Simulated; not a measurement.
The numbers below are computed, except where a source is named.
Problem. Isoelectronic series with 24 electrons, each ion in its NIST ground configuration. Level of theory: Dirac Kohn-Sham, PBE, spin-unpolarised, spherical densities, point nucleus; open shells are shared between the two j in proportion to 2j + 1 (a radial shooting solver on a logarithmic mesh with Libxc functionals). Total energies (hartree) and mean radii <r> (bohr):

ion,configuration,E (hartree),3d5/2,3d3/2
Cr,[Ar] 3d5 4s1,-1050.54318,1.521,1.509
Ge8+,[Ar] 3d6,-2075.37657,0.6092,0.6066
Zr16+,[Ar] 3d6,-3478.10810,0.4057,0.4031
Cd24+,[Ar] 3d6,-5270.63743,0.3070,0.3042
Ba32+,[Ar] 3d6,-7470.9010,0.2475,0.2444
Gd40+,[Ar] 3d6,-10103.0656,0.2075,0.2040
Hg56+,[Ar] 3d6,-16803.1614,0.1567,0.1525
Ra64+,[Ar] 3d6,-20974.1574,0.1396,0.1349
Cm72+,[Ar] 3d6,-25797.5149,0.1257,0.1207
Rf80+,[Ar] 3d6,-31401.5613,0.1143,0.1089

Estimate the row of Hf48+ ([Ar] 3d6).

Solution. E (hartree) -13199.3607; 3d5/2 0.1786; 3d3/2 0.1748.

Run times: 11 timed runs behind this needed 0.09 to 0.12 s of wall time each (median 0.09 s), on one thread (processor not recorded).
